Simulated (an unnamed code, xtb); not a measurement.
Redistribution: C3H9N + C2H4Si → C3H10Si + C2H3N

Species: C3H9N (isopropylamine) `CC(C)N`, singlet; C2H4Si (ethynylsilane) `C#C[SiH3]`, singlet; C3H10Si `CC(C)[SiH3]`, singlet; C2H3N `C#CN`, singlet. The partners trade NH2 for SiH3; both sit on C, so the bond types are kept.

Shapes, held fixed at every level: PBE0-D4/def2-TZVP. Flexible molecules stand in one conformer, not always the lowest. Programs: unnamed code, xtb 6.7.1, xtb 6.7.1 later snapshot. The zero-point and thermal change to 298 K, harmonic and unscaled (PBE0-D4/def2-TZVP), is -3.6 kJ/mol.

Task: Estimate ΔH(298 K) of this reaction.

Result: The highest level, CCSD(T)/CBS estimate, gives ΔH(298 K) = +45.6 kJ/mol; the levels span +30.8 to +80.1. The column of differences is taken from that level and isn't an error. No measured value is set beside it here. The CBS estimate extrapolates MP2 from def2-TZVPP and def2-QZVPP and adds CCSD(T) − MP2 in the triple-zeta set, cores frozen. Core time is wall time times threads, on shared x86 and Arm servers, and rough.

| level | kind | ΔH(298 K) (kJ/mol) | less CCSD(T)/CBS estimate | core time (sum over the molecules) |
| --- | --- | --- | --- | --- |
| GFN0-xTB | semi-empirical | +80.1 | +34.5 | – |
| HF/def2-SVP | Hartree–Fock | +39.7 | -5.9 | – |
| HF/def2-TZVPP | Hartree–Fock | +48.0 | +2.4 | – |
| r2SCAN-D4/def2-TZVPP | meta-GGA | +31.9 | -13.7 | 37 s |
| BHLYP-D4/def2-TZVPP | global hybrid | +35.3 | -10.3 | 23 s |
| r2SCAN0-D4/def2-TZVPP | global hybrid | +30.8 | -14.8 | 33 s |
| B2PLYP/def2-TZVPP | double hybrid | +40.1 | -5.5 | 43 s |
| CCSD(T)/def2-SVP | coupled cluster or CI | +39.6 | -6.0 | 30 s |
| CCSD(T)/CBS estimate | coupled cluster or CI | +45.6 | 0.0 | 22 min |

Run times: PBE0-D4/def2-TZVP vibrational analysis in the unnamed code (4 runs, 6 to 14 atoms), 15 s to 2.5 min each on 2 to 4 threads. Some hosts were shared with other jobs. The unnamed code was a development build.
